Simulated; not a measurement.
System: GaH$_{3}$, net charge 0, singlet state. SMILES: [GaH3]

Atoms: Ga1, H2, H3, H4. Bonds: Ga1-H2, Ga1-H3, Ga1-H4.

Optimised bond lengths (Å) and angles (degrees) at several levels: PBE/def2-TZVP with the program; B3LYP-D3(BJ)/def2-TZVP with the program; PBE0/def2-TZVP with the program.

```tsv
coordinate	PBE/def2-TZVP	B3LYP-D3(BJ)/def2-TZVP	PBE0/def2-TZVP
Ga1-H2	1.577	1.570	1.569
H2-Ga1-H3	120.0	120.0	120.0
```
